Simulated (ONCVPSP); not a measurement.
Cutoff test, calcium (Ca), ONCV

Ca (Z = 20), optimised norm-conserving Vanderbilt (ONCV), made with ONCVPSP 4.0.1 (PBEsol, scalar-relativistic). Core [Ar], reference 4s2. Waves: 4s: rc 3.75 bohr, ncon 4, nbas 8, qcut 2.2 1/bohr, 3 projectors, debl 2.5 Ha; p scattering state at 0.15 Ha: rc 2.80 bohr, ncon 3, nbas 6, qcut 2.5 1/bohr, 1 projector; d scattering state at 0.39 Ha: rc 3.20 bohr, ncon 4, nbas 7, qcut 3.2 1/bohr, 2 projectors, debl 0.3 Ha. Local part: polynomial inside 1.80 bohr (lpopt 5, dvloc0 3 Ha). Core correction: Teter function, fcfact 5.75, rcfact 1.5.

In the d channel the program set the typed energies aside and used -0.072, 0.228 Ha.

Q: For each optimised wave give the share of its norm inside rc, the residual kinetic energy above qcut (Ha) and the cutoffs (Ha) for errors of 10, 1, 0.1 and 0.01 mHa per electron.

A:

```
         wave  norm inside rc  residual KE  10 mHa  1 mHa  0.1 mHa  0.01 mHa
           4s           0.484      5.9e-05     0.8    1.6      2.5       7.9
s projector 2           0.177      1.9e-01    12.9   16.5     21.0      29.5
s projector 3           0.151      1.1e+00     9.7   18.7     22.2      25.1
p projector 1           0.081      1.0e-04     0.5    1.4      3.5      17.8
d projector 1           0.772      1.1e-02     5.6   15.1     17.9      26.9
d projector 2           0.215      2.0e-02     5.6   10.8     18.9      21.7
```

The occupied waves need 1.6 Ha and 2.5 Ha for 1 and 0.1 mHa. The cutoffs count occupied waves only; projector 3 of the s channel, the hardest unoccupied one, needs 19 Ha at the loose tolerance. Note: no bound ghost flagged; GHOST(+) flagged for s at 130.7 eV.

Time and hardware: the ONCVPSP run behind this took 5.7 s (wall time) on one thread (processor not recorded).
